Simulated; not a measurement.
Results of a calculation; reference values are marked as such.
Kinetic energies: the exact non-interacting value of the Kohn-Sham orbitals and orbital-free approximations, as 100 (|E| - |E exact|)/|E exact|, negative where the magnitude is too small. Species: Be+ [He] 2s1; Cu [Ar] 3d10 4s1; Br2+ [Ar] 3d10 4s2 4p3; Lr+ [Rn] 5f14 7s2. Level of theory: non-relativistic Kohn-Sham, LDA (Slater exchange, Perdew-Wang correlation), spin-polarised, spherical densities, point nucleus (a radial shooting solver on a logarithmic mesh with Libxc functionals). Every spin shell is full or empty, so the densities are truly spherical. Functionals are evaluated on that one density, not self-consistently.

functional	Be+	Cu	Br2+	Lr+
exact (hartree)	14.0028	1635.99	2567.20	33543.1
Thomas-Fermi	-10.07	-6.46	-5.95	-4.24
von Weizsacker	-4.24	-50.14	-53.22	-67.52
TF + vW	+85.69	+43.39	+40.83	+28.24
TF + vW/9	+0.57	-0.92	-0.75	-0.63
LC94	+0.37	-0.16	+0.01	+0.04
APBEK	+0.33	-0.07	+0.08	+0.05
revAPBEK	+1.17	+0.18	+0.30	+0.17
Perdew 92	+0.59	-0.91	-0.74	-0.63
Thakkar	+0.61	-0.59	-0.50	-0.84
Pearson	-3.98	-1.36	-1.11	-0.76
LKT	+56.64	+23.57	+22.00	+14.47
PG1	+49.21	+18.66	+17.39	+11.25
Ernzerhof	+3.35	-0.53	-0.40	-0.45

Run times: 4 timed runs behind this needed 0.13 to 0.53 s of wall time each, on one thread of Arm Neoverse N1. The hosts were shared with other jobs, which can slow a run.
